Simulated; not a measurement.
`O=C(CC(=O)C(F)(F)F)c1ccccc1`, relaxed with RKS PBE0-D4/def2-TZVP from a PBE-D4/def2-SVP geometry. The force threshold is 0.005 eV/Å; the program also tests the step.

The species carries charge 0 and has multiplicity 1.

Start:

```xyz
22

O    -1.436   -1.392   -0.319
C    -0.454   -0.758    0.047
C     0.037   -0.879    1.499
C    -0.943   -1.701    2.312
O    -0.805   -2.873    2.580
C    -2.165   -0.914    2.873
F    -1.753   -0.261    3.994
F    -2.608    0.020    2.002
F    -3.174   -1.723    3.196
C     0.310    0.126   -0.886
C     1.468    0.835   -0.502
C     2.143    1.640   -1.429
C     1.665    1.746   -2.746
C     0.511    1.043   -3.136
C    -0.161    0.237   -2.213
H     0.178    0.128    1.945
H     1.016   -1.401    1.510
H     1.855    0.758    0.525
H     3.047    2.189   -1.125
H     2.195    2.381   -3.472
H     0.138    1.127   -4.168
H    -1.064   -0.328   -2.487
```

```csv
step,energy (eV),largest force (eV/Å),largest move (Å)
1,-22713.5593,1.444,0.000
2,-22713.6903,0.329,0.042
3,-22713.7010,0.051,0.018
4,-22713.7012,0.021,0.009
5,-22713.7014,0.024,0.012
6,-22713.7016,0.029,0.018
7,-22713.7017,0.018,0.016
8,-22713.7019,0.021,0.015
9,-22713.7020,0.028,0.031
10,-22713.7021,0.022,0.016
11,-22713.7021,0.011,0.002
12,-22713.7021,0.003,0.003
```

End:

```xyz
22

O    -1.446   -1.342   -0.327
C    -0.473   -0.722    0.030
C     0.004   -0.816    1.475
C    -0.935   -1.675    2.275
O    -0.776   -2.839    2.482
C    -2.144   -0.944    2.909
F    -1.716   -0.336    4.029
F    -2.630    0.002    2.104
F    -3.115   -1.775    3.227
C     0.301    0.134   -0.901
C     1.447    0.823   -0.511
C     2.135    1.605   -1.423
C     1.681    1.706   -2.730
C     0.538    1.023   -3.126
C    -0.148    0.239   -2.217
H     0.081    0.187    1.904
H     0.993   -1.279    1.499
H     1.813    0.751    0.506
H     3.027    2.138   -1.115
H     2.219    2.320   -3.443
H     0.185    1.103   -4.147
H    -1.040   -0.305   -2.501
```

Run time 22 s (11 threads of an AMD EPYC 7R13 on a shared host and a whole NVIDIA H100 80 GB); peak host memory 1.3 GiB.
